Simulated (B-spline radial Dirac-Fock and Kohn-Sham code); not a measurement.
## Binding energies of Ds¹¹⁺

System: Ds¹¹⁺ in the configuration [Rn] 5f13 (tabulated as the ground configuration, which this calculation does not bear out); nuclear rms radius 6.0522 fm (A = 282).

Level of theory: Dirac-Fock (average of configuration) total-energy differences with a finite nucleus, the Breit interaction including its frequency dependence, and self-energy and vacuum-polarisation corrections; a B-spline atomic structure program. No correlation. Energies are counted from the vacuum level. Subshells whose hole state is unreliable or did not converge are left out.

All terms are in eV, carry their sign (relaxation lowers the binding energy) and add up to the binding energy; ⟨r⟩ is the mean radius of the orbital in the initial state.

```tsv
subshell	−ε (Koopmans)	relaxation	Gaunt	retardation	QED	binding energy	⟨r⟩ (bohr)
K (1s)	183412.0	-123.16	-1018.49	98.37	-494.43	181874.3	0.010
L1 (2s)	37301.4	-71.22	-139.39	11.89	-93.14	37009.5	0.042
L2 (2p1/2)	36244.8	-79.08	-229.89	16.98	-18.02	35934.8	0.033
L3 (2p3/2)	26454.1	-67.55	-126.96	33.79	-13.85	26279.5	0.046
M1 (3s)	10174.9	-39.98	-30.32	2.87	-21.06	10086.4	0.110
M2 (3p1/2)	9674.1	-42.27	-48.39	2.73	-4.63	9581.6	0.102
M3 (3p3/2)	7300.2	-36.04	-26.06	7.31	-4.10	7241.3	0.125
M4 (3d3/2)	6531.0	-40.56	-20.56	2.20	1.20	6473.2	0.107
M5 (3d5/2)	6118.2	-38.76	-14.64	2.38	0.29	6067.4	0.113
N1 (4s)	3053.2	-18.70	-7.87	0.76	-5.93	3021.5	0.237
N2 (4p1/2)	2810.7	-19.17	-12.53	0.65	-1.15	2778.5	0.233
N3 (4p3/2)	2133.1	-15.92	-6.03	1.91	-1.08	2112.0	0.274
N4 (4d3/2)	1757.0	-16.63	-3.95	0.35	0.38	1737.1	0.266
N5 (4d5/2)	1644.8	-15.79	-2.44	0.42	0.14	1627.1	0.277
O1 (5s)	924.7	-6.91	-2.07	0.18	-1.69	914.2	0.473
O2 (5p1/2)	815.9	-6.72	-3.23	0.14	-0.28	805.8	0.482
O3 (5p3/2)	626.2	-4.97	-1.38	0.50	-0.26	620.0	0.563
O4 (5d3/2)	465.2	-4.48	-0.70	0.05	0.13	460.2	0.598
O5 (5d5/2)	437.2	-4.07	-0.34	0.08	0.06	432.9	0.623
O6,7 (5f)	242.9	-2.98	0.20	-0.05	0.09	240.1	0.732
P1 (6s)	303.5	-1.11	-0.51	0.04	-0.44	301.5	0.953
P2 (6p1/2)	260.3	-1.04	-0.75	0.02	-0.06	258.5	1.003
P3 (6p3/2)	213.9	-0.59	-0.30	0.11	-0.05	213.1	1.174
```

For the deepest level, K (1s), the Breit terms make up -0.506 % of the binding energy, QED -0.272 % and orbital relaxation -0.068 %.

Spin-orbit splittings: 2p 9655.2 eV, 3p 2340.3 eV, 3d 405.8 eV, 4p 666.5 eV, 4d 110.0 eV, 5p 185.7 eV, 5d 27.25 eV.

Going to the tabulated ground configuration of the next ion removes an electron from O6,7 (5f), computed at 240.1 eV. NIST lists 231 ± 2.5 eV as the ionisation energy of this species (theoretical), -9.12 eV from the computed value. Where a p, d or f shell is open in either ion the computed value averages over both j values and all terms, while the table refers to the lowest levels; that difference holds spin-orbit splitting (largest in heavy or highly charged ions), term energies where several electrons share open shells, and correlation, and it can reach 10 % or more.
